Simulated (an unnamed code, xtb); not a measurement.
One start, two levels: C2H8Al2 (intended: SMILES [CH3][AlH][CH2][AlH2]), torsions set: C1-Al2-C3-Al4 = -120 deg, H5-C1-Al2-C3 = 0 deg, Al2-C3-Al4-H11 = -120 deg.

```xyz
12

C     -2.1918     0.6424     0.5673
Al    -0.5344     0.6126    -0.5346
C      0.6437    -0.9906    -0.5020
Al     2.4504    -0.4588     0.1422
H     -2.2846    -0.3133     1.1226
H     -3.0718     0.7734    -0.0955
H     -2.1412     1.4860     1.2856
H     -0.1463     1.8733    -1.4335
H      0.7226    -1.4153    -1.5237
H      0.2152    -1.7498     0.1839
H      3.7264    -0.6753    -0.7926
H      2.6120     0.2156     1.5805
```
Charge 0, spin multiplicity 1.

With GFN2-xTB in xtb the first stationary point (minimum) lies 6.59 kcal/mol below the start; it rearranges (formed Al2–Al4); point group C1.

### Question
What does PBE0/def2-TZVP, restricted as run in the unnamed code give from the same start?

### Answer
A different structure: the first stationary point (minimum) lies 2.87 kcal/mol below the start; the intended bonds are there; point group C1.
Bond lengths (Å): C1–Al2 1.953, C1–H5 1.093, C1–H6 1.096, C1–H7 1.096, Al2–C3 1.944, Al2–H8 1.594, C3–Al4 1.933, C3–H9 1.097, C3–H10 1.098, Al4–H11 1.590, Al4–H12 1.591; angles (°): Al2–C1–H5 113.5, Al2–C1–H6 110.7, Al2–C1–H7 110.8, H5–C1–H6 107.7, H5–C1–H7 107.9, H6–C1–H7 106.0, C1–Al2–C3 122.0, C1–Al2–H8 119.5, C3–Al2–H8 118.5, Al2–C3–Al4 118.5, Al2–C3–H9 106.7, Al2–C3–H10 106.9, Al4–C3–H9 107.4, Al4–C3–H10 107.3 (the first ones only).  Bonds are judged by distance (1.2 times the sum of covalent radii, 1.32 for bridging hydrogen, 1.5 where pieces are held stiffly; atoms across a flat four-ring of two O, N, S or halogen bridges, and doubly bridged s-block atoms, are not joined).
